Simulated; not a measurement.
The numbers below are computed, except where a source is named.
Coulomb parameter of the 5f shell of the mendelevium ion Md3+ in the model configuration [Rn] 5f11 7s1, as a second difference U = [E(n + 0.5) + E(n - 0.5) - 2 E(n)] / (0.5)^2 with all orbitals relaxed. "Bare": the charge of the atom changes with n. "Screened": the 7s shell takes up the change at fixed total charge, which measures U(5f,5f) + U(7s,7s) - 2 U(5f,7s). Level of theory: Dirac Kohn-Sham, PBE, spin-unpolarised, spherical densities, finite nucleus; open shells are shared between the two j in proportion to 2j + 1; Fermi nuclear charge, rms radius 5.89 fm (estimated from 0.836 A^(1/3) + 0.57 fm) (a radial shooting solver on a logarithmic mesh with Libxc functionals).

start: configuration [Rn] 5f11 7s1; E - E(n) (eV) 0.000
bare +0.5: configuration [Rn] 5f11.5 7s1; E - E(n) (eV) -19.147
bare -0.5: configuration [Rn] 5f10.5 7s1; E - E(n) (eV) 23.340
screened +0.5: configuration [Rn] 5f11.5 7s0.5; E - E(n) (eV) -7.125
screened -0.5: configuration [Rn] 5f10.5 7s1.5; E - E(n) (eV) 8.423

U(bare) = 16.769 eV, U(screened by 7s) = 5.193 eV.

Cost: 5 timed runs behind this needed 0.27 s of wall time each, on one thread of Arm Neoverse N1. The hosts were shared, so the times are rough.
